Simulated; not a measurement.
Reactions of CH₄NOSb, SMILES `C=[N][SbH][OH]`.

Gas-phase electronic energies from the program, PBE0-D4/def2-TZVP geometries. CCSD(T)/CBS is the MP2 limit (def2-TZVPP, def2-QZVPP) plus CCSD(T) − MP2 in def2-TZVPP, frozen cores. This one scheme is used for every species. Functionals use def2-TZVPP. def2 core potentials past Kr. For Sb outer-core shells are correlated without core-valence functions, which leaves a few kJ/mol of doubt a bond. Each species was taken in one conformer, which may not be the lowest.

```csv
reaction,ωB97X-V (eV),B2PLYP (eV),ωB97M-V (eV),CCSD/CBS(def2) (eV),CCSD(T)/CBS(def2) (eV)
`C=[N][SbH][OH]` + `N[SiH3]` → `N[SiH2][SbH][OH]` + `C=N`,-0.15,-0.10,-0.16,-0.20,-0.17
`C=[N][SbH][OH]` + `BN[SiH3]` → `[OH][SbH][NH][SiH3]` + `BN=C`,0.09,0.08,0.07,0.09,0.09
`C=[N][SbH][OH]` + `CC(O)(F)F` → `C=[N][SbH2]` + `OCC(O)(F)F`,1.18,1.25,1.19,1.26,1.28
`C=[N][SbH][OH]` + `FB(F)[SiH3]` → `[OH][SbH][SiH3]` + `C=NB(F)F`,-1.04,-1.07,-1.10,-1.10,-1.05
```

Largest T1 diagnostic: 0.016, for `BN=C`.

Wall times of runs on species here: PBE0-D4/def2-TZVP vibrational analysis (10 runs), 11 s to 2.6 min each. They ran on 2 to 4 threads of various Arm Neoverse processors (where recorded). Some shared hosts; development build.
